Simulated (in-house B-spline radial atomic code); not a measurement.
# Ionising the einsteinium ion Es²⁺ with different functionals

Computed with an all-electron radial atomic-structure program (B-spline basis): scalar-relativistic (spin-free X2C) Hamiltonian, Fermi nucleus of rms radius 5.85048 fm, spin-polarised at highest spin, spherical fractional occupations for the functionals, and exact exchange of hybrids averaged over the configuration. The ionisation energy is the difference of two self-consistent energies, [Rn] 5f11 → [Rn] 5f10, without Breit or QED terms; ε is the level of the shell that loses the electron (its least bound occupied spin orbital). There is no spin-orbit coupling in this Hamiltonian.

```json
{"method": "PBE0", "rung": "global hybrid", "ΔSCF (eV)": "24.31", "-ε(5f) (eV)": "19.80"}
{"method": "B3LYP", "rung": "global hybrid", "ΔSCF (eV)": "24.48", "-ε(5f) (eV)": "19.48"}
{"method": "TPSSh", "rung": "global hybrid", "ΔSCF (eV)": "24.51", "-ε(5f) (eV)": "18.48"}
{"method": "BHandHLYP", "rung": "global hybrid", "ΔSCF (eV)": "?", "-ε(5f) (eV)": "?"}
{"method": "r2SCAN0", "rung": "global hybrid", "ΔSCF (eV)": "?", "-ε(5f) (eV)": "?"}
{"method": "B97-1", "rung": "global hybrid", "ΔSCF (eV)": "24.40", "-ε(5f) (eV)": "19.47"}
{"method": "HSE06", "rung": "range-separated hybrid", "ΔSCF (eV)": "24.27", "-ε(5f) (eV)": "19.36"}
{"method": "wB97X", "rung": "range-separated hybrid", "ΔSCF (eV)": "24.13", "-ε(5f) (eV)": "22.21"}
{"method": "CAM-B3LYP", "rung": "range-separated hybrid", "ΔSCF (eV)": "24.33", "-ε(5f) (eV)": "21.31"}
{"method": "LC-wPBE", "rung": "range-separated hybrid", "ΔSCF (eV)": "24.44", "-ε(5f) (eV)": "22.61"}
```

Problem. What does BHandHLYP give?

Solution. ΔSCF 23.47 eV, and -ε(5f) = 21.55 eV.

Problem. What does r2SCAN0 give?

Solution. ΔSCF 23.97 eV, and -ε(5f) = 19.50 eV.

Problem. Among the functionals, which spreads more, the ΔSCF values or the orbital energies?

Solution. The orbital energies: ΔSCF values span about 1.04 eV and the orbital energies 4.13 eV.

Problem. How do they compare with the NIST value?

Solution. NIST lists 22.7 eV ± 0.4 (semi-empirical, ground level to ground level). Errors run from +0.77 to +1.81 eV; BHandHLYP is closest (+0.77 eV), but part of that can be cancellation, since the calculations leave out spin-orbit coupling, Breit-QED terms, multiplet and fine-structure energies.

Time and hardware: 10 timed runs behind this took 0.56 to 4.5 s of wall time each (median 0.78 s), on one thread (processor not recorded).
